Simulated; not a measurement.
Reactions of `C[SiH2][NH][SnH3]`.

Calculated with an electronic-structure code (gas phase, PBE0-D4/def2-TZVP geometries, no zero-point term in ΔE). CCSD(T)/CBS is the MP2 limit (def2-TZVPP, def2-QZVPP) plus CCSD(T) − MP2 in def2-TZVPP, frozen cores. This one scheme is used for every species. Double bonds are as drawn, so ΔE can hold a change between cis and trans. DFT in def2-TZVPP. B3LYP here is the variant with VWN-RPA as its local correlation; programs differ in this. def2 core potentials past Kr. For Ge, Sn, Te, Y outer-core shells are correlated without core-valence functions, which leaves a few kJ/mol of doubt a bond. Scalar relativity is left out up to krypton. One conformer a species, not always the lowest.

```csv
reaction,CCSD(T)/CBS(def2) (eV)
`C[SiH2][NH][SnH3]` + `NC(F)[SiH3]` → `C[SiH2]C(N)F` + `[SiH3][NH][SnH3]`,?
`C[SiH2][NH][SnH3]` + `Cl[SiH2][O][GeH3]` → `Cl[SiH2][O][SnH3]` + `C[SiH2][NH][GeH3]`,-0.09
`C[SiH2][NH][SnH3]` + `[SiH3][TeH]` → `C[SiH2][Te][SiH3]` + `[NH2][SnH3]`,-0.07
`C[SiH2][NH][SnH3]` + `NCF` → `FC[NH][SnH3]` + `C[SiH2]N`,?
`C[SiH2][NH][SnH3]` + `BN[SiH3]` → `BN([SiH3])[SiH2]C` + `[NH2][SnH3]`,0.17
`C[SiH2][NH][SnH3]` + `[NH2][Y]([NH2])[OH]` → `C[O][Y]([NH2])[NH2]` + `[SiH3][NH][SnH3]`,1.07
`C[SiH2][NH][SnH3]` + `[AlH2][SH]` → `[AlH2][S][SnH3]` + `C[SiH2]N`,-0.64
`C[SiH2][NH][SnH3]` + `N/C=C/[SiH3]` → `N/C=[CH]/[SnH3]` + `C[SiH2]N[SiH3]`,-0.29
`C[SiH2][NH][SnH3]` + `[CH3][Al]([OH])[CH2]F` → `C[SiH2][Al]([CH3])[OH]` + `FC[NH][SnH3]`,?
`C[SiH2][NH][SnH3]` + H₂O → `C[SiH2]O` + `[NH2][SnH3]`,-0.24
```

Task: Fill in the missing values. (Best estimate.)

Result: The calculation gave: `C[SiH2][NH][SnH3]` + `NC(F)[SiH3]` → `C[SiH2]C(N)F` + `[SiH3][NH][SnH3]`: +0.03 eV; `C[SiH2][NH][SnH3]` + `NCF` → `FC[NH][SnH3]` + `C[SiH2]N`: +0.15 eV; `C[SiH2][NH][SnH3]` + `[CH3][Al]([OH])[CH2]F` → `C[SiH2][Al]([CH3])[OH]` + `FC[NH][SnH3]`: +0.73 eV.

Largest T1 diagnostic: 0.013, for `N/C=[CH]/[SnH3]`.

Wall times of runs on species here (3 to 15 atoms): PBE0-D4/def2-TZVPP single point (26 runs), 0.2 to 8.5 s each on 2 to 4 threads, plus one NVIDIA H100 GPU for one of the runs; PBE0-D4/def2-TZVP vibrational analysis (20 runs), 0.8 s to 7.6 min each on 2 to 4 threads, plus one NVIDIA H100 GPU for one of the runs. They ran on various AMD EPYC, Arm Neoverse and Intel Xeon processors (where recorded). Some hosts and some GPUs were shared, so the times are rough. The program was a development build.
